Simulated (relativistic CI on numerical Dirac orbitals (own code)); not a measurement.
Energy levels of Hs62+

Calculated at this level of theory: Dirac-Coulomb-Breit CI, orbitals from a KLI potential per configuration, model QED, unscaled Slater integrals (own radial code, finite nucleus).

Configuration list (outside the closed core [Ar] 3d10): 4s²4p⁶4d¹⁰, 4s²4p⁶4d⁹4f, 4s²4p⁵4d¹⁰4f, 4s4p⁶4d¹⁰4f, 4s²4p⁶4d⁹5s, 4s²4p⁶4d⁹5p, 4s²4p⁶4d⁹5d, 4s²4p⁵4d¹⁰5s, 4s²4p⁶4d⁹5f, 4s²4p⁵4d¹⁰5p, 4s²4p⁶4d⁹5g, 4s²4p⁶4d⁹6s, 4s²4p⁵4d¹⁰5d, 4s4p⁶4d¹⁰5s, 4s²4p⁶4d⁹6p, 4s²4p⁵4d¹⁰5f, 4s²4p⁶4d⁹6d, 4p⁶4d¹⁰4f², 4p⁶4d⁹4f³, 4p⁵4d¹⁰4f³, 4p⁶4d⁹4f²5s, 4p⁶4d⁹4f²5p, 4p⁶4d⁹4f²5d. Double excitations out of closed p, d and f shells are left out; levels of such configurations are missing from the list, as are those of other unlisted configurations, and high levels can miss mixing partners. These lack a partner that the ground configuration has and come out too high: 4s²4p⁵4d¹⁰5s, 4s²4p⁶4d⁹5f, 4s²4p⁵4d¹⁰5p, 4s²4p⁶4d⁹5g, 4s²4p⁶4d⁹6s.

| No. | Configuration | Term | J | E (eV) | % | Next component (%) | Lifetime (s) | jj configuration (%) |
| --- | --- | --- | --- | --- | --- | --- | --- | --- |
| 1 | 4s²4p⁶4d¹⁰ | ¹S | 0 | 0.00 | 100 |  |  | closed (100) |
| 2 | 4s²4p⁶4d⁹4f | ³P° | 0 | 356.96 | 100 |  |  | 4d5/2^5 4f5/2 (100) |
| 3 | 4s²4p⁶4d⁹4f | ³P° | 1 | 363.52 | 67 | 33 ³D° | 1.51e-10 | 4d5/2^5 4f5/2 (96) |
| 4 | 4s²4p⁶4d⁹4f | ³H° | 5 | 368.87 | 54 | 42 ¹H° |  | 4d5/2^5 4f5/2 (100) |
| 5 | 4s²4p⁶4d⁹4f | ³D° | 2 | 370.79 | 53 | 28 ³F° | 2.16e-04 | 4d5/2^5 4f5/2 (99) |
| 6 | 4s²4p⁶4d⁹4f | ³F° | 3 | 375.47 | 55 | 18 ³G° | 1.49e-03 | 4d5/2^5 4f5/2 (99) |
| 7 | 4s²4p⁶4d⁹4f | ³G° | 4 | 376.38 | 50 | 26 ¹G° | 8.94e-04 | 4d5/2^5 4f5/2 (100) |
| 8 | 4s²4p⁶4d⁹4f | ³H° | 6 | 404.17 | 100 |  | 3.64e-06 | 4d5/2^5 4f7/2 (100) |
| 9 | 4s²4p⁶4d⁹4f | ¹D° | 2 | 406.20 | 51 | 33 ³P° | 1.09e-06 | 4d5/2^5 4f7/2 (99) |
| 10 | 4s²4p⁶4d⁹4f | ³F° | 4 | 413.18 | 66 | 31 ¹G° | 2.93e-06 | 4d5/2^5 4f7/2 (100) |
| 11 | 4s²4p⁶4d⁹4f | ³G° | 5 | 416.15 | 82 | 17 ¹H° | 2.49e-06 | 4d5/2^5 4f7/2 (100) |
| 12 | 4s²4p⁶4d⁹4f | ³D° | 3 | 417.33 | 48 | 43 ¹F° | 1.88e-06 | 4d5/2^5 4f7/2 (99) |
| 13 | 4s²4p⁶4d⁹4f | ³D° | 1 | 434.73 | 53 | 28 ³P° | 6.08e-13 | 4d5/2^5 4f7/2 (79) |
| 14 | 4s²4p⁶4d⁹4f | ³H° | 4 | 491.33 | 83 | 15 ¹G° | 6.56e-08 | 4d3/2^3 4d5/2^6 4f5/2 (100) |
| 15 | 4s²4p⁶4d⁹4f | ³F° | 2 | 495.38 | 52 | 38 ¹D° | 6.41e-08 | 4d3/2^3 4d5/2^6 4f5/2 (99) |
| 16 | 4s²4p⁶4d⁹4f | ³G° | 3 | 504.23 | 69 | 27 ¹F° | 6.10e-08 | 4d3/2^3 4d5/2^6 4f5/2 (100) |
| 17 | 4s²4p⁶4d⁹4f | ³P° | 2 | 527.18 | 47 | 40 ³D° | 6.72e-08 | 4d3/2^3 4d5/2^6 4f7/2 (99) |
| 18 | 4s²4p⁶4d⁹4f | ³H° | 5 | 532.63 | 45 | 41 ¹H° | 5.95e-08 | 4d3/2^3 4d5/2^6 4f7/2 (100) |
| 19 | 4s²4p⁶4d⁹4f | ³F° | 3 | 537.86 | 41 | 36 ³D° | 6.05e-08 | 4d3/2^3 4d5/2^6 4f7/2 (100) |
| 20 | 4s²4p⁶4d⁹4f | ³G° | 4 | 539.68 | 47 | 28 ¹G° | 6.09e-08 | 4d3/2^3 4d5/2^6 4f7/2 (100) |
| 21 | 4s²4p⁶4d⁹4f | ¹P° | 1 | 545.16 | 80 | 15 ³D° | 7.72e-14 | 4d3/2^3 4d5/2^6 4f5/2 (83) |
| 22 | 4s²4p⁵4d¹⁰4f | ³D | 1 | 829.51 | 100 |  | 2.39e-13 | 4p3/2^3 4f5/2 (100) |
| 23 | 4s²4p⁵4d¹⁰4f | ³G | 4 | 837.64 | 54 | 42 ¹G | 2.30e-13 | 4p3/2^3 4f5/2 (100) |
| 24 | 4s²4p⁵4d¹⁰4f | ³D | 2 | 839.00 | 55 | 43 ³F | 2.33e-13 | 4p3/2^3 4f5/2 (96) |
| 25 | 4s²4p⁵4d¹⁰4f | ³F | 3 | 843.27 | 51 | 23 ³G | 2.29e-13 | 4p3/2^3 4f5/2 (100) |
| 26 | 4s²4p⁵4d¹⁰4f | ³G | 5 | 872.60 | 100 |  | 2.31e-13 | 4p3/2^3 4f7/2 (100) |
| 27 | 4s²4p⁵4d¹⁰4f | ¹F | 3 | 878.28 | 44 | 41 ³D | 2.34e-13 | 4p3/2^3 4f7/2 (100) |
| 28 | 4s²4p⁵4d¹⁰4f | ³F | 4 | 883.99 | 71 | 25 ¹G | 2.27e-13 | 4p3/2^3 4f7/2 (100) |
| 29 | 4s²4p⁵4d¹⁰4f | ¹D | 2 | 885.44 | 63 | 24 ³D | 2.42e-13 | 4p3/2^3 4f7/2 (96) |
| 30 | 4s²4p⁶4d⁹5s | ³D | 3 | 1145.99 | 100 |  | 2.24e-08 | 4d5/2^5 5s (100) |
| 31 | 4s²4p⁶4d⁹5s | ¹D | 2 | 1148.14 | 59 | 41 ³D | 1.25e-10 | 4d5/2^5 5s (100) |
| 32 | 4s²4p⁶4d⁹5p | ³P° | 2 | 1251.49 | 49 | 34 ³D° | 1.49e-11 | 4d5/2^5 5p1/2 (100) |
| 33 | 4s²4p⁶4d⁹5p | ³F° | 3 | 1252.83 | 45 | 33 ¹F° | 1.44e-11 | 4d5/2^5 5p1/2 (100) |
| 34 | 4s²4p⁶4d⁹5s | ³D | 1 | 1271.12 | 100 |  | 6.65e-09 | 4d3/2^3 4d5/2^6 5s (100) |
| 35 | 4s²4p⁶4d⁹5s | ³D | 2 | 1272.53 | 59 | 41 ¹D | 1.46e-10 | 4d3/2^3 4d5/2^6 5s (100) |
| 36 | 4s²4p⁶4d⁹5p | ³F° | 2 | 1376.80 | 75 | 19 ¹D° | 1.45e-11 | 4d3/2^3 4d5/2^6 5p1/2 (100) |
| 37 | 4s²4p⁶4d⁹5p | ³D° | 1 | 1380.52 | 49 | 33 ¹P° | 5.85e-14 | 4d3/2^3 4d5/2^6 5p1/2 (100) |
| 38 | 4s²4p⁵4d¹⁰4f | ³G | 3 | 1531.23 | 73 | 20 ¹F | 2.37e-14 | 4p1/2 4p3/2^4 4f5/2 (100) |
| 39 | 4s²4p⁶4d⁹5p | ³F° | 4 | 1542.02 | 100 |  | 2.78e-13 | 4d5/2^5 5p3/2 (100) |
| 40 | 4s²4p⁵4d¹⁰4f | ³F | 2 | 1542.47 | 44 | 34 ¹D | 2.40e-14 | 4p1/2 4p3/2^4 4f5/2 (100) |
| 41 | 4s²4p⁶4d⁹5p | ¹D° | 2 | 1542.77 | 47 | 40 ³P° | 3.30e-13 | 4d5/2^5 5p3/2 (98) |
| 42 | 4s²4p⁶4d⁹5p | ¹P° | 1 | 1543.02 | 58 | 31 ³P° | 3.68e-14 | 4d5/2^5 5p3/2 (97) |
| 43 | 4s²4p⁶4d⁹5p | ³D° | 3 | 1547.34 | 71 | 27 ¹F° | 2.67e-13 | 4d5/2^5 5p3/2 (100) |
| 44 | 4s²4p⁵4d¹⁰4f | ³D | 3 | 1570.36 | 53 | 31 ³F | 2.43e-14 | 4p1/2 4p3/2^4 4f7/2 (100) |
| 45 | 4s²4p⁵4d¹⁰4f | ³G | 4 | 1573.54 | 41 | 34 ¹G | 2.36e-14 | 4p1/2 4p3/2^4 4f7/2 (100) |

Energies count from the lowest computed level; ° marks odd parity; lifetimes are radiative, by E1, M1, E2, M2, E3 decay to levels of this space only; some are left blank where a channel outside the calculation adds to the decay or the decay crosses a small, uncertain gap. Filled j subshells are mostly left out of the jj labels.

The mean weight of the leading LS term, summed over parents, in these 45 levels is 64 %, and that of the leading jj configuration (from the same eigenvectors) 99 %, so jj coupling describes them better and the LS labels are nominal.

At this charge energies of transitions that change n are usually good to better than 1 %, and those within a shell (Δn = 0) to a few per cent.

LS names give the leading component of a level, which can be under half, so a name can repeat, a term be missing and a line seem to break the LS rules.

The calculation behind this took 3.7 s on one thread of Arm Neoverse V2. The host was shared, so the time is rough.
